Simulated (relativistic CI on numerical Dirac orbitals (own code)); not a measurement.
Slater and spin-orbit integrals, Po25+

Calculated at this level of theory: Dirac-Coulomb-Breit CI, orbitals from a KLI potential per configuration, model QED, unscaled Slater integrals (own radial code, finite nucleus).

Slater integrals F^k, G^k are unscaled and averaged over j, outside the closed core [Ar] 3d10; ζ comes from projecting the Hamiltonian with its Breit term on Σ l·s of the shell.

- 4s2.4p6.4d10.4f13: ζ(4f) = 14074 cm⁻¹; <r>(4f) = 0.4008, <r^2>(4f) = 0.1867 (bohr units).
- 4s2.4p6.4d10.4f12.5s: F^2(4f,4f) = 259200, F^4(4f,4f) = 167630, F^6(4f,4f) = 122150, ζ(4f) = 14389, G^3(4f,5s) = 39548 cm⁻¹; <r>(4f) = 0.3974, <r^2>(4f) = 0.1834, <r>(5s) = 0.7134, <r^2>(5s) = 0.5668 (bohr units).
- 4s2.4p6.4d10.4f11.5s2: F^2(4f,4f) = 262050, F^4(4f,4f) = 169610, F^6(4f,4f) = 123630, ζ(4f) = 14708 cm⁻¹; <r>(4f) = 0.3938, <r^2>(4f) = 0.1799 (bohr units).

Averages of the first 10 configurations, taken without configuration mixing, which lowers the lowest level and can move excited configurations by several eV; other configurations of the list can lie among them:

```
          Configuration  Parity  States  Average energy above the lowest level (eV)
      4s2.4p6.4d10.4f13     odd      14                                         2.7
   4s2.4p6.4d10.4f12.5s    even     182                                        83.4
  4s2.4p6.4d10.4f11.5s2     odd     364                                       174.3
   4s2.4p6.4d10.4f12.5p     odd     546                                       164.5
       4s2.4p6.4d9.4f14    even      10                                       306.8
4s2.4p6.4d10.4f11.5s.5p    even    4368                                       252.3
  4s2.4p6.4d10.4f11.5p2     odd    5460                                       336.5
4s2.4p6.4d10.4f11.5s.5d     odd    7280                                       358.1
   4s2.4p6.4d10.4f12.5d    even     910                                       267.4
   4s2.4p6.4d9.4f12.5s2    even     910                                       475.3
```

The run behind this took 2.3 s (wall time) on one thread (processor not recorded).
